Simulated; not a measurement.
Harmonic frequencies (cm⁻¹) at PBE0-D4/def2-TZVP from the program: 131, 164, 188, 271, 383, 552, 569, 645, 652, 751, 786, 854, 874, 990, 1193, 1448, 2253, 2446, 2701, 3098, 3154.

Each molecule was computed in one conformer, which needn't be the lowest.

Question: Which molecule is it?
A. `OBS[S][GaH2]`
B. `[NH2][AlH][SiH2]O`
C. `[SeH][SiH]1BC1`
D. `[NH2][SnH]([OH])[SH]`

Answer: C.

Wall-clock times of runs on species here: PBE0-D4/def2-TZVP vibrational analysis (4 runs), 66 s to 2.4 min each. They ran on 2 to 4 threads of AMD EPYC 7B13 or Arm Neoverse V2 (where recorded). Some shared hosts; development build.
